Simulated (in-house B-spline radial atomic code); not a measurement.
## Ionising Ra³⁺ with different functionals

Computed with an all-electron radial atomic-structure program (B-spline basis): four-component Dirac-Coulomb Hamiltonian, Fermi nucleus of rms radius 5.7211 fm, spin-restricted, spherical fractional occupations for the functionals. The ionisation energy is the difference of two self-consistent energies, [Xe] 4f14 5d10 6s2 6p5 → [Xe] 4f14 5d10 6s2 6p4, without Breit or QED terms; ε is the level of the shell that loses the electron (mean over j). The electron is taken from both j subshells in proportion to 2j + 1, so the result is a j average, not the step between ground levels.

Hybrids are left out here: with spherical fractional occupations of an open shell their exact exchange keeps a self-interaction that integer-occupation calculations don't have.

```tsv
method	rung	ΔSCF (eV)	-ε(6p) (eV)
LDA VWN5	LDA	45.14	39.69
relativistic LDA	LDA	45.09	39.64
LDA PW92	LDA	45.13	39.68
LDA exchange-only	LDA	43.65	38.22
PBE	GGA	44.85	39.43
PBEsol	GGA	44.92	39.49
BLYP	GGA	44.68	39.24
RPBE	GGA	44.79	39.37
PW91	GGA	44.93	39.50
BP86	GGA	44.99	39.56
AM05	GGA	44.91	39.47
OLYP	GGA	44.85	39.43
```

Task: How do they compare with the NIST value?

Result: NIST lists 41 eV ± 1.7 (tabulated theory, ground level to ground level). Errors run from +2.65 to +4.14 eV. The correlated functionals all miss on the same side by more than they spread, so the cause is common to them (Breit-QED terms, spin polarisation, the choice among j levels, multiplet and fine-structure energies, or a listed next ion that isn't the cheapest removal here) and closeness doesn't rank the functionals.

Run times: 12 timed runs behind this needed 2 to 2.4 s of wall time each (median 2.3 s), on one thread (processor not recorded).
